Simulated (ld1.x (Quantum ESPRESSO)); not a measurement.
# Transferability test, TM potential for Ra (Z = 88)

radium (Ra), norm-conserving Troullier–Martins (Kleinman–Bylander form), made with ld1.x (Quantum ESPRESSO) 7.5 (PBE, scalar-relativistic). Core [Xe] 4f14 5d10 6s2, reference 6p6 6d0 7s2 7p0. Waves: 7s (bound): rc 3.45 bohr; 6p (bound): rc 2.40 bohr; 6d (bound, empty): rc 4.20 bohr. Local part: all-electron potential smoothed inside 4.10 bohr (lloc = -1). Core correction: none.

Energies are relative to the spin-unpolarised reference configuration 6p6 6d0 7s2 7p0; without spin polarisation the order of configurations can differ from experiment.

| valence configuration | charge | ΔE all-electron (eV) | error AE − PS (meV) |
| --- | --- | --- | --- |
| 6p6 6d0 7s1 7p0 | +1 | 5.445 | +5.1 |
| 6p6 6d0 7s0 7p0 | +2 | 15.593 | +20 |
| 6p6 6d0 7s1.5 7p0 | +0.5 | 2.169 | +0.8 |
| 6p5 6d0 7s2 7p0 | +1 | 20.797 | -33 |
| 6p6 6d0 7s0 7p2 | 0 | 4.810 | -467 |
| 6p6 6d1 7s0 7p0 | +1 | 7.080 | -17 |

Problem. What are ΔE and the potential's error for 6p6 6d0 7s1 7p1?

Solution. ΔE = 2.341 eV all-electron; the error (AE − PS) is -196 meV.

Levels in the configuration 6p6 6d0 7s1.5 7p0:

| level | all-electron (eV) | pseudo (eV) |
| --- | --- | --- |
| 6p | -19.265 | -19.241 |
| 7s | -5.423 | -5.417 |

Timing: the calculation behind this needed 1.8 s of wall time on one thread (processor not recorded).
